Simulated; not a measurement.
Results of a calculation; reference values are marked as such.
Polarisability of neutral uranium, [Rn] 5f3 6d1 7s2, at imaginary frequency. Level of theory: scalar-relativistic Kohn-Sham, PBE, spin-unpolarised, spherical densities, finite nucleus; Fermi nuclear charge, rms radius 5.8571 fm (a radial shooting solver on a logarithmic mesh with Libxc functionals). Response by self-consistent Sternheimer equations with the Hartree and adiabatic LDA kernel, the relativistic mass of each level held fixed and spin-orbit coupling left out.

| w (hartree) | alpha1(iw) (bohr^3) |
|---|---|
| 0.00266 | 156.4 |
| 0.0143 | 153.4 |
| 0.0360 | 140.9 |
| 0.0697 | 117.5 |
| 0.118 | 87.40 |
| 0.186 | 58.60 |
| 0.280 | 37.21 |
| 0.413 | 23.40 |
| 0.605 | 14.82 |
| 0.892 | 9.299 |
| 1.35 | 5.560 |
| 2.12 | 3.030 |
| 3.59 | 1.430 |
| 6.94 | 0.5215 |
| 17.5 | 0.1157 |

Static values: alpha1 = 156.6 bohr^3 (23.20 angstrom^3; uncoupled 324.4). Recommended static value: 129 bohr^3 (Schwerdtfeger and Nagle, 2023 table).

Beside tabulated values, note that spin-unpolarised runs miss the spin-polarisation part of the exchange energy of open shells.

Time and hardware: the calculation behind this took 1.4 s of wall time on one thread (processor not recorded).
